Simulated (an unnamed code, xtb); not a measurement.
One start relaxed at several levels (xtb for GFN2-xTB, else the unnamed code in def2-TZVP with def2 ECPs; correlated levels with the program's default frozen cores; the unnamed code runs unrestricted): SbH2, start shape: bent 120.

```xyz
3

Sb    -0.1780    -0.3773    -0.3972
H      0.0100     1.2895    -0.8119
H      0.1680    -0.9122     1.2091
```
Charge 0, spin multiplicity 2.

Bonds are judged by distance (1.2 times the sum of covalent radii, 1.32 for bridging hydrogen, 1.5 where pieces are held stiffly; atoms across a flat four-ring of two O, N, S or halogen bridges, and doubly bridged s-block atoms, are not joined).

The multiplicity alone is fixed; the levels may sit in different spatial states.

```json
[
 {"level": "GFN2-xTB", "first stationary point": "minimum", "lowering from it (kcal/mol)": "0.0", "final structure": "same bonds, bent, 87°", "point group": "C2v", "Sb–H bonds (Å)": "1.717", "lowest mode (cm⁻¹)": "838", "rough cost (core-s, shared machine)": "-"},
 {"level": "HF", "first stationary point": "minimum", "lowering from it (kcal/mol)": "0.0", "final structure": "same bonds, bent, 92°", "point group": "C2v", "Sb–H bonds (Å)": "1.700", "lowest mode (cm⁻¹)": "926", "rough cost (core-s, shared machine)": "20"},
 {"level": "CAM-B3LYP", "first stationary point": "minimum", "lowering from it (kcal/mol)": "0.0", "final structure": "same bonds, bent, 91°", "point group": "C2v", "Sb–H bonds (Å)": "1.706", "lowest mode (cm⁻¹)": "862", "rough cost (core-s, shared machine)": "30"},
 {"level": "MP2", "first stationary point": "minimum", "lowering from it (kcal/mol)": "0.0", "final structure": "same bonds, bent, 90°", "point group": "C2v", "Sb–H bonds (Å)": "1.691", "lowest mode (cm⁻¹)": "877", "rough cost (core-s, shared machine)": "30"},
 {"level": "CCSD(T)", "first stationary point": "minimum", "lowering from it (kcal/mol)": "0.0", "final structure": "same bonds, bent, 90°", "point group": "C2v", "Sb–H bonds (Å)": "___", "lowest mode (cm⁻¹)": "___", "rough cost (core-s, shared machine)": "300"}
]
```

Task: Estimate the withheld CCSD(T) entries.

Result: 
- CCSD(T), Sb–H bonds (Å): 1.705
- CCSD(T), lowest mode (cm⁻¹): 853

Spin–orbit coupling is left out, which matters for heavy atoms.
GFN2-xTB: This xTB method has no spin polarisation; the multiplicity only sets the occupations.
HF: At the end point <S²> = 0.77.
CAM-B3LYP: At the end point <S²> = 0.75.
MP2, CCSD(T): At the end point <S²> of the reference = 0.77.
CCSD(T): Frozen orbitals beyond the core potentials: 4.
